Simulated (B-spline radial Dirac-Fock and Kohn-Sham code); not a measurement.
# Scattering functions of No⁴⁶⁺

System: nobelium as No⁴⁶⁺ in the configuration [Kr] 4d10 4f10.

Calculated with a radial B-spline solver, using relativistic Hartree-Fock (Dirac-Fock) wave functions, averaged over the configuration. f₀ is the Fourier transform of the spherical electron density, S the Waller-Hartree incoherent function, and s = sin θ/λ.

```
s (Å⁻¹)      f₀       S
      0  56.000   0.000
   0.05  55.947   0.038
    0.1  55.790   0.150
   0.15  55.529   0.336
    0.2  55.167   0.593
   0.25  54.706   0.919
    0.3  54.150   1.310
   0.35  53.504   1.762
    0.4  52.772   2.271
   0.45  51.960   2.830
    0.5  51.075   3.436
    0.6  49.109   4.764
    0.7  46.931   6.208
    0.8  44.599   7.728
    0.9  42.170   9.283
      1  39.700  10.843
    1.1  37.242  12.381
    1.2  34.840  13.880
    1.4  30.347  16.718
    1.6  26.429  19.324
    1.8  23.173  21.718
      2  20.569  23.934
    2.5  16.326  28.871
      3  13.940  33.033
    3.5  12.174  36.411
      4  10.561  39.086
      5   7.814  42.970
      6   6.073  45.712
```

f₀ starts at the number of electrons, 56, and has fallen to half at s ≈ 1.52 Å⁻¹. The sum of ⟨r²⟩ over the electrons is 2.858 bohr².
